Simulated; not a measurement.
Values are calculated unless marked as measured or tabulated.
Species: Rf V. Configuration: [Rn] 5f14. Level of theory: scalar-relativistic Kohn-Sham, r2SCAN, spin-polarised, spherical densities, finite nucleus; meta-GGA in the generalised Kohn-Sham scheme; Fermi nuclear charge, rms radius 5.95 fm (estimated from 0.836 A^(1/3) + 0.57 fm) (a radial shooting solver on a logarithmic mesh with Libxc functionals).

Unscreened Slater integrals over Kohn-Sham orbitals (cm^-1). They are taken over the spin-up orbitals.

F0(5f,5f): 214740
F2(5f,5f): 107370
F4(5f,5f): 70542
F6(5f,5f): 51983
F0(5f,6p): 160520
F2(5f,6p): 67604
G2(5f,6p): 39265
G4(5f,6p): 29792
F0(5f,6s): 187580
G3(5f,6s): 54427
F0(5f,5d): 243260
F2(5f,5d): 119360
F4(5f,5d): 78314
G1(5f,5d): 145510
G3(5f,5d): 90523
G5(5f,5d): 64868
F0(6p,6p): 139150
F2(6p,6p): 76537
F0(6p,6s): 152470
G1(6p,6s): 92548
F0(6p,5d): 169780
F2(6p,5d): 55788
G1(6p,5d): 15374
G3(6p,5d): 14906
F0(6s,6s): 172950
F0(6s,5d): 203450
G2(6s,5d): 35022
F0(5d,5d): 286210
F2(5d,5d): 151190
F4(5d,5d): 103340

Time and hardware: the calculation behind this took 0.23 s of wall time on one thread (processor not recorded).
